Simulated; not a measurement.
Fractional charge and spin in the 6p shell of mendelevium: the spin-up occupation runs from 2 to 3 and the spin-down occupation from 2 to 3; the fullest corner is Md, [Hg] 5f(up 6.5, down 6.5) 7s2 6p(up 3, down 3). Calculated with a radial shooting solver on a logarithmic mesh with Libxc functionals: scalar-relativistic Kohn-Sham, PBE, spin-polarised, spherical densities, point nucleus. Energy (eV) minus the two flat planes that join the four corners (they meet along the diagonal where the two added fractions sum to one electron); zero is where a piecewise linear energy would lie.

down \ up       2    2.25     2.5    2.75       3
2           0.000  -1.093  -1.449  -1.080   0.000
2.25       -1.093  -1.402  -0.987   0.137  -0.985
2.5        -1.449  -0.987   0.182  -0.895  -1.298
2.75       -1.080   0.137  -0.895  -1.254  -0.962
3           0.000  -0.985  -1.298  -0.962   0.000

Corners above the fullest one (they belong to Md+ and the next ion): (up 3, down 2) 30.259 eV, (up 2, down 3) 30.259 eV, (up 2, down 2) 72.270 eV. With half an added electron in each spin the energy lies 0.182 eV from the planes, and with half an added electron in spin up alone -1.449 eV. The planes are only a guide here: the flat-plane condition holds for ground states with one frontier orbital, while this shell lies below other occupied shells, so the corners above the fullest one are inner-hole states and not the ground states of those ions.

Timing: 15 timed runs behind this took 0.53 to 0.55 s of wall time each (median 0.53 s), on one thread (processor not recorded).
